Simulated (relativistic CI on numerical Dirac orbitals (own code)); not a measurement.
Electric-dipole transitions in Ra XXII

Method of calculation: Dirac-Coulomb-Breit CI, KLI orbitals optimised for each configuration, QED by a radiative potential, unscaled Slater integrals (own radial code, finite nucleus).

CI space (outside the closed core [Kr] 4d10): 4f14.5s2.5p5, 4f14.5s.5p6, 4f14.5s2.5p4.5d, 4f14.5s.5p5.5d, 4f14.5s2.5p4.5f, 4f13.5s2.5p6, 4f14.5s.5p5.5f, 4f14.5s2.5p4.5g, 4f14.5s2.5p4.6s, 4f14.5p6.5d, 4f14.5s.5p4.5d2, 4f14.5s.5p5.5g, 4f14.5s2.5p3.5d.5f, 4f14.5s2.5p4.6p, 4f13.5s2.5p5.5d, 4f14.5p6.6s, 4f14.5p6.5f, 4f14.5s.5p5.6s, 4f14.5s2.5p4.6d, 4f14.5s.5p4.5d.6s, 4f14.5s2.5p3.5f.6s, 4f14.5s.5p5.6p, 4f14.5s2.5p3.5d2, 4f14.5s2.5p2.5d3, 4f14.5s.5p3.5d3, 4f14.5s2.5p2.5d2.5f, 4f14.5s.5p3.5d2.5f, 4f14.5p5.5d2, 4f14.5p4.5d3, 4f14.5p4.5d2.5f, 4f13.5p6.5d2, 4f14.5s2.5p3.5d.6s, 4f14.5s2.5p2.5d2.6s, 4f14.5s.5p3.5d2.6s, 4f14.5s2.5p2.5d.5f.6s, 4f14.5s.5p3.5d.5f.6s, 4f14.5s2.5p3.6s2, 4f14.5s2.5p2.5d.6s2, 4f14.5s.5p3.5d.6s2, 4f14.5s2.5p2.5f.6s2, 4f14.5s.5p3.5f.6s2. Double excitations out of closed p, d and f shells are left out; levels of such configurations are missing from the list, as are those of other unlisted configurations, and high levels can miss mixing partners. These lack a partner that the ground configuration has and come out too high: 4f14.5s2.5p4.5g, 4f14.5s.5p5.5g, 4f14.5s2.5p4.6p, 4f13.5s2.5p5.5d, 4f14.5s2.5p4.6d.

| λ vac (Å) | Lower | Upper | A (s⁻¹) | E lower (eV) | E upper (eV) |
| --- | --- | --- | --- | --- | --- |
| 83.224 | 4f14.5s2.5p4.5d 2D_3/2 [7] | 4f14.5s2.5p3.5d2 2D°_3/2 [146] | 1.27e+12 | 92.582 | 241.560 |
| 83.388 | 4f14.5s2.5p4.5d 4D_3/2 [3] | 4f14.5s2.5p3.5d2 4P°_1/2 [116] | 1.15e+12 | 85.338 | 234.022 |
| 83.514 | 4f14.5s2.5p4.5d 4F_7/2 [6] | 4f14.5s2.5p3.5d2 2F°_7/2 [123] | 6.48e+11 | 88.053 | 236.511 |
| 83.621 | 4f14.5s2.5p4.5d 4D_5/2 [5] | 4f14.5s2.5p3.5d2 4D°_3/2 [118] | 7.15e+11 | 86.447 | 234.715 |
| 83.696 | 4f14.5s2.5p4.5d 4F_9/2 [10] | 4f14.5s2.5p3.5d2 2G°_9/2 [150] | 4.09e+11 | 94.632 | 242.768 |
| 83.997 | 4f14.5s2.5p4.5d 4F_7/2 [6] | 4f14.5s2.5p3.5d2 4D°_5/2 [121] | 7.31e+11 | 88.053 | 235.658 |
| 84.069 | 4f14.5s2.5p4.5d 2D_5/2 [11] | 4f14.5s2.5p3.5d2 2F°_7/2 [171] | 8.34e+11 | 101.806 | 249.284 |
| 84.157 | 4f14.5s2.5p4.5d 4F_9/2 [10] | 4f14.5s2.5p3.5d2 2F°_7/2 [148] | 4.59e+11 | 94.632 | 241.958 |
| 84.405 | 4f14.5s2.5p4.5d 2G_9/2 [22] | 4f14.5s2.5p3.5d2 2H°_11/2 [350] | 7.23e+11 | 143.096 | 289.987 |
| 84.425 | 4f14.5s2.5p4.5d 2F_7/2 [8] | 4f14.5s2.5p3.5d2 2G°_9/2 [142] | 3.28e+11 | 94.006 | 240.863 |
| 84.430 | 4f14.5s2.5p4.5d 2F_7/2 [8] | 4f14.5s2.5p3.5d2 2D°_5/2 [141] | 1.07e+12 | 94.006 | 240.854 |
| 84.518 | 4f14.5s2.5p4.5d 4F_9/2 [10] | 4f14.5s2.5p3.5d2 4G°_11/2 [145] | 9.43e+11 | 94.632 | 241.327 |
| 84.552 | 4f14.5s2.5p4.5d 2F_7/2 [8] | 4f14.5s2.5p3.5d2 2G°_7/2 [140] | 7.71e+11 | 94.006 | 240.643 |
| 84.638 | 4f14.5s2.5p4.5d 2P_1/2 [9] | 4f14.5s2.5p3.5d2 2D°_3/2 [139] | 9.98e+11 | 94.034 | 240.521 |
| 84.787 | 4f14.5s2.5p4.5d 4F_9/2 [10] | 4f14.5s2.5p3.5d2 2G°_9/2 [142] | 5.52e+11 | 94.632 | 240.863 |
| 84.848 | 4f14.5s2.5p4.5d 2D_5/2 [11] | 4f14.5s2.5p3.5d2 2D°_5/2 [165] | 9.46e+11 | 101.806 | 247.931 |
| 84.920 | 4f14.5s2.5p4.5d 2F_7/2 [27] | 4f14.5s2.5p3.5d2 2G°_9/2 [379] | 7.84e+11 | 146.969 | 292.969 |
| 85.291 | 4f14.5s2.5p4.5d 2F_7/2 [8] | 4f14.5s2.5p3.5d2 4F°_9/2 [133] | 3.17e+11 | 94.006 | 239.371 |
| 85.365 | 4f14.5s2.5p5 2P°_3/2 [1] | 4f14.5s2.5p4.5d 2D_5/2 [26] | 5.61e+11 | 0.000 | 145.240 |
| 85.812 | 4f14.5s2.5p5 2P°_3/2 [1] | 4f14.5s2.5p4.5d 2S_1/2 [25] | 1.33e+12 | 0.000 | 144.483 |
| 85.817 | 4f14.5s2.5p5 2P°_3/2 [1] | 4f14.5s2.5p4.5d 2P_3/2 [24] | 9.32e+11 | 0.000 | 144.475 |
| 85.992 | 4f14.5s2.5p5 2P°_3/2 [1] | 4f14.5s2.5p4.5d 2D_5/2 [23] | 5.71e+11 | 0.000 | 144.181 |
| 86.447 | 4f14.5s2.5p5 2P°_1/2 [2] | 4f14.5s2.5p4.5d 2D_3/2 [46] | 8.91e+11 | 47.127 | 190.549 |
| 86.512 | 4f14.5s2.5p4.5d 2D_5/2 [23] | 4f14.5s2.5p3.5d2 2F°_7/2 [326] | 7.60e+11 | 144.181 | 287.496 |
| 87.697 | 4f14.5s2.5p4.5d 2D_5/2 [13] | 4f14.5s2.5p3.5d2 2F°_7/2 [162] | 5.71e+11 | 106.165 | 247.543 |
| 88.711 | 4f14.5s2.5p4.5d 4F_7/2 [6] | 4f14.5s2.5p3.5d2 2H°_9/2 [103] | 3.23e+11 | 88.053 | 227.815 |
| 89.602 | 4f14.5s2.5p4.5d 4F_7/2 [6] | 4f14.5s2.5p3.5d2 4G°_9/2 [97] | 2.68e+11 | 88.053 | 226.424 |
| 89.637 | 4f14.5s2.5p4.5d 4D_5/2 [5] | 4f14.5s2.5p3.5d2 4G°_7/2 [96] | 4.62e+11 | 86.447 | 224.766 |
| 89.805 | 4f14.5s2.5p4.5d 4D_3/2 [3] | 4f14.5s2.5p3.5d2 4F°_5/2 [94] | 4.60e+11 | 85.338 | 223.397 |
| 98.030 | 4f14.5s2.5p4.5d 4F_5/2 [17] | 4f14.5s2.5p4.5f 2G°_7/2 [203] | 4.91e+11 | 134.695 | 261.171 |
| 98.042 | 4f14.5s2.5p4.5d 2G_7/2 [18] | 4f14.5s2.5p4.5f 2G°_9/2 [209] | 9.09e+11 | 135.353 | 261.814 |
| 100.55 | 4f14.5s2.5p4.5d 4F_7/2 [6] | 4f14.5s2.5p4.5f 2G°_9/2 [84] | 5.61e+11 | 88.053 | 211.363 |
| 103.44 | 4f14.5s2.5p4.5d 2D_5/2 [26] | 4f14.5s2.5p4.5f 2F°_7/2 [219] | 6.27e+11 | 145.240 | 265.104 |
| 103.79 | 4f14.5s2.5p4.5d 4D_7/2 [19] | 4f14.5s2.5p4.5f 4G°_9/2 [196] | 6.82e+11 | 139.635 | 259.088 |
| 107.00 | 4f14.5s2.5p4.5d 2G_9/2 [22] | 4f14.5s2.5p4.5f 2H°_11/2 [195] | 4.86e+11 | 143.096 | 258.972 |
| 107.90 | 4f14.5s2.5p4.5d 2F_7/2 [8] | 4f14.5s2.5p4.5f 4F°_9/2 [78] | 2.15e+11 | 94.006 | 208.916 |
| 108.22 | 4f14.5s2.5p4.5d 4F_9/2 [10] | 4f14.5s2.5p4.5f 4G°_11/2 [79] | 3.76e+11 | 94.632 | 209.201 |
| 108.50 | 4f14.5s2.5p4.5d 2D_3/2 [28] | 4f14.5s2.5p4.5f 2F°_5/2 [239] | 8.21e+11 | 155.121 | 269.394 |
| 108.93 | 4f14.5s2.5p4.5d 2D_5/2 [11] | 4f14.5s2.5p4.5f 2F°_7/2 [88] | 3.30e+11 | 101.806 | 215.623 |
| 110.07 | 4f14.5s2.5p4.5d 2D_5/2 [13] | 4f14.5s2.5p4.5f 2F°_7/2 [91] | 6.76e+11 | 106.165 | 218.808 |
| 111.13 | 4f14.5s2.5p5 2P°_1/2 [2] | 4f14.5s2.5p4.5d 2P_1/2 [29] | 8.00e+11 | 47.127 | 158.693 |
| 114.52 | 4f14.5s2.5p4.5d 4F_9/2 [10] | 4f14.5s2.5p3.5d2 4F°_9/2 [69] | 2.18e+11 | 94.632 | 202.900 |
| 114.81 | 4f14.5s2.5p5 2P°_1/2 [2] | 4f14.5s2.5p4.5d 2D_3/2 [28] | 4.30e+11 | 47.127 | 155.121 |
| 116.78 | 4f14.5s2.5p5 2P°_3/2 [1] | 4f14.5s2.5p4.5d 2D_5/2 [13] | 3.56e+11 | 0.000 | 106.165 |
| 118.83 | 4f14.5s2.5p5 2P°_3/2 [1] | 4f14.5s2.5p4.5d 2D_3/2 [12] | 2.50e+11 | 0.000 | 104.336 |

Terms are leading LS components. Brackets give the number of a level in order of energy, since labels repeat. The list gives strong lines, with weight on those to low levels, without lines whose two gauges differ by over a factor of 2.5, among the lowest 400 of 10861 levels, so that lines to higher ones, which can be the strongest, are missing. Levels whose partners in the same complex of configurations lie outside the list can be far off, and so can their lines. Rates are taken at the computed energies, electric ones in the length gauge.

At this charge energies of transitions that change n are usually good to better than 1 %, and those within a shell (Δn = 0) to a few per cent.

LS names give the leading component of a level, which can be under half, so a name can repeat, a term be missing and a line seem to break the LS rules.

Timing: the calculation behind this needed 35 s of wall time on one thread of Intel Xeon Platinum 8259CL (Skylake/Cascade Lake). The host was shared with other jobs, which can slow a run.
